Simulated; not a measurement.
```yaml
crystal:
  periodic: [false, false, false]
  atoms:
    - {symbol: C, position_ang: [-1.874036, 4.206928, 1.083844]}
    - {symbol: C, position_ang: [-0.905955, 4.544998, 0.164456]}
    - {symbol: C, position_ang: [-0.032189, 3.334868, -0.408339]}
    - {symbol: C, position_ang: [-0.354211, 2.126414, 0.105377]}
    - {symbol: C, position_ang: [0.378042, 0.927216, -0.664849]}
    - {symbol: C, position_ang: [0.228264, -0.281592, -0.150450]}
    - {symbol: C, position_ang: [-0.776869, -0.471971, 1.111127]}
    - {symbol: C, position_ang: [-1.038836, -1.949349, 1.388350]}
    - {symbol: C, position_ang: [-0.281142, -3.062871, 0.809122]}
    - {symbol: C, position_ang: [0.591117, -2.746001, -0.235536]}
    - {symbol: C, position_ang: [1.218913, -3.849348, -0.601647]}
    - {symbol: C, position_ang: [2.249965, -3.578284, -1.807784]}
    - {symbol: C, position_ang: [2.579747, -2.397639, -2.273954]}
    - {symbol: C, position_ang: [1.798345, -1.265429, -1.658054]}
    - {symbol: C, position_ang: [1.013594, -1.380890, -0.666084]}
    - {symbol: C, position_ang: [-1.634321, 0.608137, 1.608295]}
    - {symbol: C, position_ang: [-1.271903, 1.874987, 0.976832]}
    - {symbol: C, position_ang: [-2.020526, 2.843949, 1.639478]}
    - {symbol: H, position_ang: [-2.454497, 5.048550, 1.575410]}
    - {symbol: H, position_ang: [-0.673101, 5.337110, -0.312239]}
    - {symbol: H, position_ang: [0.565401, 3.620341, -1.269024]}
    - {symbol: H, position_ang: [1.058844, 1.397131, -1.232075]}
    - {symbol: H, position_ang: [-1.631701, -2.085723, 2.055442]}
    - {symbol: H, position_ang: [-0.567755, -3.916141, 1.333451]}
    - {symbol: H, position_ang: [1.182322, -4.871387, -0.256745]}
    - {symbol: H, position_ang: [2.710382, -4.548223, -2.064395]}
    - {symbol: H, position_ang: [3.326079, -2.231259, -2.904286]}
    - {symbol: H, position_ang: [1.989576, -0.288910, -2.062046]}
    - {symbol: H, position_ang: [-2.248402, 0.368401, 2.254773]}
    - {symbol: H, position_ang: [-2.759412, 2.555907, 2.351738]}
basis:
  gaussian: {orbitals: aug-cc-pVTZ, point_charges: [{charge: 1.00, position_ang: [7.572, -0.775, -0.895]}]}
hamiltonian: {xc: {name: PBE0-DH}}
charge: 1
output: {forces: true}
```

```sh
$ dft run in.yaml --threads 10 --pin off --events-out ev --progress --plain --max-ram 110592MiB --backend cuda --devices 0, --max-vram 75GiB
```

Shortened log:

```
Error: YAML parse error: error: line 37 column 1: unknown field `charge`, expected one of crystal, accuracy, basis, kpoints, hamiltonian, magnetization, projection, total_charge, correlation, batch, efield, external_charges, scf, relax, neb, saddle, md, ramp, phonons, dielectric, real_time, elastic, magnetic_configurations, gw, evaluate, workflow, output, checkpoint, execution
35 |   gaussian: {orbitals: aug-cc-pVTZ, point_charges: [{charge: 1.00…
36 | hamiltonian: {xc: {name: PBE0-DH}}
37 | charge: 1
38 | output: {forces: true}
```

**Question.** What is wrong with this run?

**Answer.** The input holds a key that doesn't belong there. The program refused the input.
